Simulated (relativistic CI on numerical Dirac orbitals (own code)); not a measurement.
# Slater and spin-orbit integrals, Mt

These numbers are calculated, not measured: Dirac-Coulomb-Breit CI, orbitals from a KLI potential per configuration, a model potential for QED, valence Slater integrals scaled by 0.85, P86 correlation energy added to each configuration (own radial code, finite nucleus).

Slater integrals F^k, G^k are unscaled and averaged over j, outside the closed core [Rn] 5f14; ζ comes from projecting the Hamiltonian with its Breit term on Σ l·s of the shell.

- 6d⁷7s²: F^2(6d,6d) = 51637, F^4(6d,6d) = 34010, ζ(6d) = 5674.3 cm⁻¹; <r>(6d) = 1.999, <r^2>(6d) = 4.747 (bohr units).
- 6d⁸7s: F^2(6d,6d) = 50413, F^4(6d,6d) = 33111, ζ(6d) = 5376.8, G^2(6d,7s) = 30209 cm⁻¹; <r>(6d) = 2.039, <r^2>(6d) = 4.969, <r>(7s) = 2.729, <r^2>(7s) = 8.465 (bohr units).
- 6d⁹: ζ(6d) = 5102.4 cm⁻¹; <r>(6d) = 2.085, <r^2>(6d) = 5.235 (bohr units).

Question: Give the Racah parameters of the d shell in 6d⁷7s².

Answer: B = F²/49 − 5F⁴/441 = 668 cm⁻¹ and C = 35F⁴/441 = 2699 cm⁻¹; values fitted to spectra at such low charge are typically 15 to 30 % smaller.

In this model ζ of a weakly bound d, f or g electron outside closed shells comes out too small, for d by up to a factor of two or three and at times with the wrong sign; that of an outer p electron is too small as well.

For a near-neutral ion this model can misplace configurations by up to about 10,000 cm⁻¹ (more where the count of f electrons changes) and terms by 10 to 25 % of their spread. Rates follow the energies as ν³ (E1, M1) or ν⁵ (E2), so they and the lifetimes can be off by large factors. The fine structure of a lone outer electron comes out too small, for d and f at times inverted, and misplaced configurations move strength between like terms.

Averages of the first 10 configurations, taken without configuration mixing, which lowers the lowest level and can move excited configurations by several eV; other configurations of the list can lie among them:

```csv
Configuration,Parity,States,Average energy above the lowest level (eV)
6d⁷7s²,even,120,3.3
6d⁸7s,even,90,5.4
6d⁹,even,10,8.6
6d⁷7s7p,odd,1440,9.4
6d⁶7s²7p,odd,1260,8.1
6d⁷7s7d,even,2400,12.4
6d⁸7p,odd,270,11.8
6d⁶7s²8s,even,420,10.4
6d⁷7s8s,even,480,11.3
6d⁶7s²8p,odd,1260,11.5
```

Timing: the calculation behind this took 3.8 s (wall time) on one thread of Arm Neoverse V2. The host was shared, so the time is rough.
